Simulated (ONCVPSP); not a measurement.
**Pseudopotential generation for Pr: ONCV, LDA (Perdew-Zunger), scalar-relativistic.**

Input for ONCVPSP 4.0.1:

```
# ATOM AND REFERENCE CONFIGURATION
# atsym  z   nc   nv     iexc    psfile
  Pr 59.00    8    5        3      upf
#
#   n    l    f
    1    0    2.00
    2    0    2.00
    2    1    6.00
    3    0    2.00
    3    1    6.00
    3    2   10.00
    4    0    2.00
    4    1    6.00
    4    2   10.00
    4    3    3.00
    5    0    2.00
    5    1    6.00
    6    0    2.00
#
# PSEUDOPOTENTIAL AND OPTIMIZATION
# lmax
    3
#
#   l,   rc,      ep,       ncon, nbas, qcut
    0    2.35    0.00    3    8    4.30
    1    1.95    0.00    4    9    3.50
    2    0.90    0.00    4    9   13.70
    3    1.40    0.00    5   10   10.90
#
# LOCAL POTENTIAL
# lloc, lpopt,  rc(5),   dvloc0
    4    5    0.70   -1.00
#
# VANDERBILT-KLEINMAN-BYLANDER PROJECTORs
# l, nproj, debl
    0    2    1.60
    1    1    0.70
    2    3    1.50
    3    2    2.30
#
# MODEL CORE CHARGE
# icmod, fcfact, rcfact
    3    2.75    1.30
#
# LOG DERIVATIVE ANALYSIS
# epsh1, epsh2, depsh
   -6.00    5.00    0.04
#
# OUTPUT GRID
# rlmax, drl
    6.00    0.01
#
# TEST CONFIGURATIONS
# ncnf
    4
# nvcnf
#   n    l    f
    5
    4    2   10.00
    4    3    3.00
    5    0    2.00
    5    1    6.00
    6    0    1.00
#
    5
    4    2   10.00
    4    3    3.00
    5    0    2.00
    5    1    6.00
    6    0    0.00
#
    5
    4    2   10.00
    4    3    2.00
    5    0    2.00
    5    1    6.00
    6    0    0.00
#
    6
    4    2   10.00
    4    3    3.00
    5    0    2.00
    5    1    6.00
    6    0    0.00
    5    2    1.00
#
```

Command:

```bash
oncvpsp.x < Pr.dat > Pr.out
```

The program printed (shortened: citation, most of the input echo, consistency checks and plot data are left out):

```
ONCVPSP  (Optimized Norm-Conservinng Vanderbilt PSeudopotential)
scalar-relativistic version 4.0.1

#   n    l    f        energy (Ha)
    1    0    2.00    -1.5352112E+03
    2    0    2.00    -2.4701605E+02
    2    1    6.00    -2.2112881E+02
    3    0    2.00    -5.3272370E+01
    3    1    6.00    -4.5072776E+01
    3    2   10.00    -3.3532680E+01
    4    0    2.00    -1.0572513E+01
    4    1    6.00    -7.8915766E+00
    4    2   10.00    -4.0571483E+00
    4    3    3.00    -5.2599340E-02
    5    0    2.00    -1.4380023E+00
    5    1    6.00    -7.9142752E-01
    6    0    2.00    -1.3211877E-01

Reference configufation results
  iterations    31
  all-electron total energy (Ha)   -9.23060678D+03

Begin loop to  construct optimized pseudo wave functions
and semi-local pseudopoentials for all angular momenta

Calculating optimized projector #   1

 for l=   0

    Fraction of norm inside rc  0.940393
    Optimizing pswf for qcut=   4.31 a_B^-1,  ecut=   9.28 Ha
    Residual kinetic energy error=  2.31D-05 Ha

    Energy error per electron        Cutoff
         Ha          eV             Ha
         0.01000     0.27211        2.93
         0.00100     0.02721        6.52
         0.00010     0.00272        8.28
         0.00001     0.00027       21.03

Calculating optimized projector #   2

 for l=   0

    Fraction of norm inside rc  0.057393
    Optimizing pswf for qcut=   4.31 a_B^-1,  ecut=   9.28 Ha
    Residual kinetic energy error=  2.24D-05 Ha

    Energy error per electron        Cutoff
         Ha          eV             Ha
         0.01000     0.27211        1.87
         0.00100     0.02721        6.09
         0.00010     0.00272        8.16
         0.00001     0.00027       12.62

Calculating optimized projector #   1

 for l=   1

    Fraction of norm inside rc  0.661687
    Optimizing pswf for qcut=   3.50 a_B^-1,  ecut=   6.12 Ha
    Residual kinetic energy error=  2.78D-03 Ha

    Energy error per electron        Cutoff
         Ha          eV             Ha
         0.01000     0.27211        3.96
         0.00100     0.02721       25.12
         0.00010     0.00272       68.50
         0.00001     0.00027       82.66

WARNING wellstate: negative energy specified for n= 5 l=  2
WARNING scattering state with energy  0.25000000
WARNING will be used for the first projector

   Wellstate for l =  2  n =  5
     eigenvalue =   0.2500
     asymptotic potential =   0.7500
     half-point radius =  2.4447

   Wellstate for l =  2  n =  6
     eigenvalue =   1.7500
     asymptotic potential =   2.2500
     half-point radius =  2.9868

Calculating optimized projector #   1

 for l=   2

    Fraction of norm inside rc  0.763048
    Optimizing pswf for qcut=  13.70 a_B^-1,  ecut=  93.84 Ha
    Residual kinetic energy error=  5.84D-05 Ha

    Energy error per electron        Cutoff
         Ha          eV             Ha
         0.01000     0.27211       66.10
         0.00100     0.02721       79.81
         0.00010     0.00272       90.85
         0.00001     0.00027      234.80

Calculating optimized projector #   2

 for l=   2

    Fraction of norm inside rc  0.052195
    Optimizing pswf for qcut=  13.70 a_B^-1,  ecut=  93.84 Ha
    Residual kinetic energy error=  1.97D-05 Ha

    Energy error per electron        Cutoff
         Ha          eV             Ha
         0.01000     0.27211       56.37
         0.00100     0.02721       72.78
         0.00010     0.00272       85.92
         0.00001     0.00027       98.00

Calculating optimized projector #   3

 for l=   2

    Fraction of norm inside rc  0.030708
    Optimizing pswf for qcut=  13.70 a_B^-1,  ecut=  93.84 Ha
    Residual kinetic energy error=  1.96D-05 Ha

    Energy error per electron        Cutoff
         Ha          eV             Ha
         0.01000     0.27211       54.84
         0.00100     0.02721       72.03
         0.00010     0.00272       85.76
         0.00001     0.00027       97.15

   Wellstate for l =  3  n =  6
     eigenvalue =   2.2474
     asymptotic potential =   2.7474
     half-point radius =  3.5703

Calculating optimized projector #   1

 for l=   3

    Fraction of norm inside rc  0.722465
    Optimizing pswf for qcut=  10.89 a_B^-1,  ecut=  59.27 Ha
    Residual kinetic energy error=  1.04D-03 Ha

    Energy error per electron        Cutoff
         Ha          eV             Ha
         0.01000     0.27211       51.09
         0.00100     0.02721       60.03
         0.00010     0.00272      215.15

Calculating optimized projector #   2

 for l=   3

    Fraction of norm inside rc  0.079375
    Optimizing pswf for qcut=  10.89 a_B^-1,  ecut=  59.27 Ha
    Residual kinetic energy error=  1.44D-03 Ha

    Energy error per electron        Cutoff
         Ha          eV             Ha
         0.01000     0.27211       51.36
         0.00100     0.02721       61.59
         0.00010     0.00272      170.81
         0.00001     0.00027      254.77

Construct Vanderbilt / Kleinmman-Bylander projectors

B matrix Hermiticity error, ll=   0
   1   2    8.7834E-05

  Orthonormal projector coefficients  2.2387E+01  8.7248E-01

B matrix Hermiticity error, ll=   2
   1   2    1.1416E-03
   1   3   -1.2352E-03
   2   3    1.1119E-04

  Orthonormal projector coefficients  1.4279E+01  1.0443E+01  2.0142E+00

B matrix Hermiticity error, ll=   3
   1   2   -3.2635E-04

  Orthonormal projector coefficients -1.0011E+01 -7.7410E+00

Model core correction analysis
  based on d2Exc/dn_idn_j

d2excae - all-electron derivatives

   -2.901898D-02   -1.832879D-02   -7.238066D-03   -4.675958D-03
   -6.001192D-04
   -1.832886D-02   -1.590020D-02   -1.307809D-02   -1.070562D-02
   -2.275652D-03
   -7.238112D-03   -1.307859D-02   -2.294978D-02   -2.036042D-02
   -1.872053D-03
   -4.676050D-03   -1.070614D-02   -2.036053D-02   -2.052565D-02
   -3.318619D-03
   -6.001228D-04   -2.274997D-03   -1.871933D-03   -3.318088D-03
   -2.284616D-02

d2excps - pseudofunction derivatives with no core correction

   -4.656238D-02   -2.615519D-02   -1.438909D-02   -6.554724D-03
   -1.210888D-03
   -2.615553D-02   -2.307088D-02   -1.722356D-02   -1.296036D-02
   -2.575377D-03
   -1.438939D-02   -1.722346D-02   -2.042101D-02   -1.892481D-02
   -1.769020D-03
   -6.554901D-03   -1.296011D-02   -1.892456D-02   -2.067736D-02
   -3.223886D-03
   -1.210915D-03   -2.574714D-03   -1.768897D-03   -3.223358D-03
   -2.284017D-02

rms 2nd derivative error    5.087519E-03

rmatch, rhocmatch    0.5623   59.9314

Teter function model core charge with specified parameters

d2excps - pseudofunction derivatives with core correction

   -3.847977D-02   -2.373355D-02   -1.283921D-02   -6.242723D-03
   -1.057652D-03
   -2.373373D-02   -2.200180D-02   -1.675235D-02   -1.282256D-02
   -2.530068D-03
   -1.283941D-02   -1.675225D-02   -1.997951D-02   -1.885542D-02
   -1.725282D-03
   -6.242874D-03   -1.282230D-02   -1.885517D-02   -2.065694D-02
   -3.217289D-03
   -1.057667D-03   -2.529404D-03   -1.725156D-03   -3.216762D-03
   -2.283582D-02

rms 2nd derivative error    3.479973E-03

Pseudoatom total energy -233.073402

Diagnostic tests using Vanderbilt-Kleinman-Bylander pseudopotentials
  1 or more projectors used as specified by nproj input data

   l    rcore       rmatch      e in        delta e   norm test  slope test

   0   2.3631189   2.4348684  -1.4380023   0.0000210   1.0001342   1.0001415
   0   2.3631189   2.4348684  -0.1321188   0.0000027   1.0000413   1.0000140

   1   1.9514175   2.0106668  -0.7914275  -0.0000046   0.9999979   1.0000105

   2   0.9020086   0.9293956  -4.0571483   0.0000052   1.0003786   1.0004714
   2   0.9020086   0.9293956   0.2500000   0.0002154   1.0008299   1.0008299
   2   0.9020086   0.9293956   1.7500000   0.0003262   1.0009193   1.0009193

   3   1.4043044   1.4469421  -0.0525993   0.0000096   1.0001822   1.0001506
   3   1.4043044   1.4469421   2.2474007   0.0000752   1.0003813   1.0003813

 Testing for bound ghosts
   n   l    E NL Schr. Eq   E Basis Diag.   E Cutoff

       0                      -21.353825     47.34  WARNING - GHOST(-)
   1   0       -1.437981       -1.437983     47.34
   2   0       -0.132116       -0.104995     47.34

       1                      -12.359390     79.43  WARNING - GHOST(-)
   2   1       -0.791432       -0.791232     79.43

   3   2       -4.057143       -4.056847    681.94

   4   3       -0.052590       -0.045947    309.64

 Testing for highly-localized positive-energy ghosts
       l    <radius>/rc     E Basis Diag.   E Cutoff

       0        0.961009        1.046788     47.34  WARNING - GHOST(+)

Test configuration 0

   n   l     f        eae           eps        diff
   1   0  2.0000-1535.21123598
   2   0  2.0000 -247.01604631
   2   1  6.0000 -221.12880948
   3   0  2.0000  -53.27236969
   3   1  6.0000  -45.07277570
   3   2 10.0000  -33.53267987
   4   0  2.0000  -10.57251311
   4   1  6.0000   -7.89157660
   4   2 10.0000   -4.05714833   -4.05714311    5.23D-06
   4   3  3.0000   -0.05259934   -0.05258977    9.57D-06
   5   0  2.0000   -1.43800234   -1.43798131    2.10D-05
   5   1  6.0000   -0.79142752   -0.79143208   -4.56D-06
   6   0  2.0000   -0.13211877   -0.13211608    2.69D-06

    Total energies and differences
      AE_ref= -9.23060678D+03  AE_tst= -9.23060678D+03  dif=  0.00D+00
      PS_ref= -2.33073402D+02  PS_tst= -2.33073402D+02  dif= -4.83D-13
      PSP excitation error=  4.83D-13

Test configuration 1

   n   l     f        eae           eps        diff
   1   0  2.0000-1535.42805917
   2   0  2.0000 -247.23177751
   2   1  6.0000 -221.34468876
   3   0  2.0000  -53.48661998
   3   1  6.0000  -45.28705842
   3   2 10.0000  -33.74710469
   4   0  2.0000  -10.78730652
   4   1  6.0000   -8.10657875
   4   2 10.0000   -4.27252022   -4.27385730   -1.34D-03
   4   3  3.0000   -0.26804916   -0.26875315   -7.04D-04
   5   0  2.0000   -1.65628137   -1.65596449    3.17D-04
   5   1  6.0000   -1.00895821   -1.00881412    1.44D-04
   6   0  1.0000   -0.30628012   -0.30622224    5.79D-05

    Total energies and differences
      AE_ref= -9.23060678D+03  AE_tst= -9.23038899D+03  dif=  2.18D-01
      PS_ref= -2.33073402D+02  PS_tst= -2.32855987D+02  dif=  2.17D-01
      PSP excitation error=  3.66D-04

Test configuration 2

psatom: WARNING lschvkbb convergence error n,l,iter=   4   3   4
ea(ii),et,emin,emax -5.783547E-02 -6.361902E-02 -6.361902E-02 -6.361902E-02
run_config: WARNING for fully non-local PS atom, stg. 1
 WARNING no output for configuration 3

Test configuration 3

psatom: WARNING lschvkbb convergence error n,l,iter=   4   3   3
ea(ii),et,emin,emax -5.258977E-02 -5.784875E-02 -5.784875E-02 -5.784875E-02
run_config: WARNING for fully non-local PS atom, stg. 1
 WARNING no output for configuration 4

Test configuration 4

psatom: WARNING lschvkbb convergence error n,l,iter=   4   3   4
ea(ii),et,emin,emax -5.783547E-02 -6.361902E-02 -6.361902E-02 -6.361902E-02
run_config: WARNING for fully non-local PS atom, stg. 1
 WARNING no output for configuration 5
```

Note: ghosts flagged at negative energy: s at -581.1 eV, p at -336.3 eV; GHOST(+) flagged for s at 28.5 eV. A true bound ghost makes a file unfit for plane-wave use.

The run took about 4 s on one core of a shared server CPU.
